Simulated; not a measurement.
Ar I, 18 electrons, occupied as [He] 2s2 2p5.5 3s2 3p6 4s0.5 (fractional occupations, a model configuration).

Method: Dirac Kohn-Sham, LDA (Slater exchange, Perdew-Wang correlation), spin-unpolarised, spherical densities, finite nucleus; open shells fill j = l - 1/2 first; Fermi nuclear charge, rms radius 3.4274 fm; computed with a radial shooting solver on a logarithmic mesh with Libxc functionals.

Energy parts (eV):
part                      energy
total                 -14244.197
kinetic                14321.576
electron-nucleus      -33883.915
Hartree                 6098.597
exchange-correlation    -780.455

Orbitals (lengths in bohr, moments of r in powers of bohr; <r^-3> diverges for s and p1/2; r(90%) holds 90 % of the orbital's charge):
| orbital | occ. | eigenvalue (eV) | <r^-3> | <1/r> | r(90%) | <r> |
|---|---|---|---|---|---|---|
| 1s1/2 | 2 | -3134.430 | - | 17.65 | 0.153 | 0.08592 |
| 2s1/2 | 2 | -311.8220 | - | 3.583 | 0.642 | 0.4115 |
| 2p1/2 | 2 | -248.4860 | - | 3.511 | 0.613 | 0.3704 |
| 2p3/2 | 3.5 | -246.1934 | 128.4 | 3.481 | 0.616 | 0.3727 |
| 3s1/2 | 2 | -28.9785 | - | 1.032 | 2.06 | 1.357 |
| 3p1/2 | 2 | -14.6665 | - | 0.8919 | 2.44 | 1.548 |
| 3p3/2 | 4 | -14.4593 | 11.68 | 0.8856 | 2.45 | 1.558 |
| 4s1/2 | 0.5 | -1.6157 | - | 0.2216 | 8.94 | 5.798 |

The highest occupied level is 4s1/2 at -1.616 eV. Summed over all electrons, <r^2> = 42.65 bohr^2, which gives a Langevin (diamagnetic) susceptibility term of -33.8 x 10^-6 cm^3/mol.

The calculation behind this took 0.06 s of wall time on one thread (processor not recorded).
